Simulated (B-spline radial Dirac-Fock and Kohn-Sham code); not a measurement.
Run log: U²⁺

ΔSCF core binding energies without Breit or QED terms, calculated with a radial atomic solver. Keys: rel is the Hamiltonian (dirac, or spin-free x2c and nr, where L3 and M5 stand for the whole 2p and 3d shells), method is hf or an exchange,correlation pair (spin-unpolarised, also for the hole states), nuc the nuclear model, radius_factor scales its radius, rmax is the box in bohr, h the logarithmic mesh step, order the B-spline order, points the quadrature points per cell, c_factor scales the speed of light, and damp, ndamp, maxit and tol steer the iteration. The run stops when the commutator error falls below 10·tol·max(1, Z/10), or the numerical noise floor, and the energy has settled to about 1e-8 Ha; the virial ratio is −V/T.

Input (task.json):

```json
{"items": [{"Z": 92, "q": 2, "cfg": [[1, 0, 2], [2, 0, 2], [2, 1, 6], [3, 0, 2], [3, 1, 6], [3, 2, 10], [4, 0, 2], [4, 1, 6], [4, 2, 10], [4, 3, 14], [5, 0, 2], [5, 1, 6], [5, 2, 10], [5, 3, 4], [6, 0, 2], [6, 1, 6]], "A": 238, "rrms": 5.8571, "do": "settings", "holes": ["K", "L3", "M5"],
  "settings": [{"rel": "dirac", "method": "hf", "nuc": "fermi", "radius_factor": 1.0, "rmax": 45.0, "h": 0.3, "order": 8, "points": 10, "c_factor": 1.0, "maxit": 60, "damp": 0.5, "ndamp": 3, "tol": 1e-08}]}]}
```

Command: `python xray2_run.py task.json out`

Ground-state iterations:

```
iter   energy (Ha)        error
   1   -28043.13706957  3.65e+00
   2   -28049.28704161  3.38e-01
   3   -28051.33876354  1.09e-01
   4   -28051.54091270  3.48e-02
   5   -28051.55917192  1.32e-02
   6   -28051.56361182  5.53e-03
   7   -28051.56415131  1.55e-03
   8   -28051.56421556  3.70e-04
   9   -28051.56421813  4.02e-05
  10   -28051.56421816  8.18e-06
  11   -28051.56421816  3.40e-07
```

The ground state converged in 11 iterations, with total energy -28051.56422 Ha, virial ratio 1.81830 and highest orbital energy -17.81 eV. ΔSCF binding energies: K (1s) 116343.3 eV, L3 (2p3/2) 17239.8 eV, M5 (3d5/2) 3574.0 eV.
